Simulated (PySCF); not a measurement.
# Two-component Hartree-Fock for Ac⁷⁵⁺ (actinium, charge +75)

Start: [Ne] 3s2 3p2; 3p1/2 filled at m_j = -1/2, +1/2. Calculated with PySCF 2.14 in an uncontracted even-tempered set (17 s from 29 bohr⁻², ratio 2.4; 15 p from 38 bohr⁻², ratio 2.4; 4 d from 130 bohr⁻², ratio 2.6; 4 f from 190 bohr⁻², ratio 2.6): generalised Hartree-Fock with the X2C-1e Hamiltonian and a Gaussian nucleus; one run each with spin-orbit coupling (SO) switched off, then screened by Boettger's factors.

```tsv
spinor shell	electrons	ε, spin-free (eV)	ε, screened SO (eV)	weight of nominal j (screened SO)	rms radius, screened SO (bohr)
1s1/2	2	-114424.3	-114333.5	1.000	0.0161
2s1/2	2	-26674.0	-26637.4	1.000	0.0642
2p1/2	2	-23530.3	-25965.7	1.000	0.0538
2p3/2	4	-23530.3	-22615.5	1.000	0.0626
3s1/2	2	-10740.4	-10726.6	1.000	0.155
3p1/2	2	-9868.4	-10498.2	1.000	0.146
```

| quantity | spin-free | screened SO |
| --- | --- | --- |
| E (hartree) | -18302.13574 | -18401.43113 |
| M_J | 0 | 0 |
| ⟨J²⟩ | 2.000 | 0.000 |
| ⟨L²⟩ | 2.000 | 1.374 |
| ⟨S²⟩ | 2.000 | 1.374 |

Breit and QED terms are absent; they matter most for the inner s and p1/2 levels.

Densities and radii are taken from the X2C orbitals without a picture-change correction, which distorts them close to the nucleus.

Without spin-orbit coupling the j labels of p, d and f shells carry no meaning; the spin-free column gives the mean over the occupied spinors of each nl shell.

Timing: of two timed runs behind this, the shorter took 4.5 s of wall time and the longer 8.4 s, on one thread of Arm Neoverse V1. The hosts were shared with other jobs, which can slow a run. Work shared with other runs, such as the integrals, isn't counted.
